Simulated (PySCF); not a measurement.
[(Cl)3Sn]2NH.
Z-matrix (Å and degrees, PBE0-D3(BJ)/def2-SVP geometry), rows numbered from 1:
```
Sn
Cl  1  2.3212
Cl  1  2.3151  2  108.91
Cl  1  2.3199  2  111.77  3   119.21
N   1  2.0026  2  111.39  3  -124.29
Sn  5  2.0085  1  123.52  2  -130.09
Cl  6  2.3208  5  106.09  1  -175.28
Cl  6  2.3137  5  108.50  1   -55.47
Cl  6  2.3192  5  113.86  1    64.85
H   5  1.0192  1  117.06  2    25.65
```

The closed-shell ground state was solved at several levels (PySCF, density fitting, gas phase). Atoms past krypton carry effective core potentials; spin–orbit coupling is left out.

| level | basis functions | HOMO (eV) | LUMO (eV) | gap (eV) | dipole (D) |
| --- | --- | --- | --- | --- | --- |
| PBE0/pcSseg-1 (def2-TZVP on Sn) | 266 | -8.99 | -3.50 | 5.49 | 1.90 |
| CAM-B3LYP/def2-SVPD | 254 | -10.39 | -2.56 | 7.83 | 1.76 |

Q: What might KT2/pcSseg-1 (def2-TZVP on Sn) (266 basis functions) give for the same quantities?

A: HOMO -7.61 eV, LUMO -4.45 eV, gap 3.16 eV, dipole 1.77 D.

Q: Over all these levels, which gives the widest orbital gap and which the narrowest?

A: CAM-B3LYP/def2-SVPD (range-separated hybrid) has the widest, 7.83 eV, and KT2/pcSseg-1 (def2-TZVP on Sn) (GGA) the narrowest, 3.16 eV. Functional and basis both differ between the two, so the spread mixes both effects.

Q: How far do the dipole and the HOMO energy spread over the levels?

A: The dipole runs from 1.76 to 1.90 D (mean 1.81 D) and the HOMO from -10.39 to -7.61 eV.

Wall time of the runs with 10 atoms in the input: KT2/pcSseg-1 Sn:def2-TZVP NMR shielding, 58 s; PBE0/pcSseg-1 Sn:def2-TZVP NMR shielding, 70 s; TDDFT CAM-B3LYP/def2-SVPD, 7.2 min. They ran on one thread of Intel Xeon 6975P-C. Each time covers all that its run computed. The hosts were shared with other jobs.
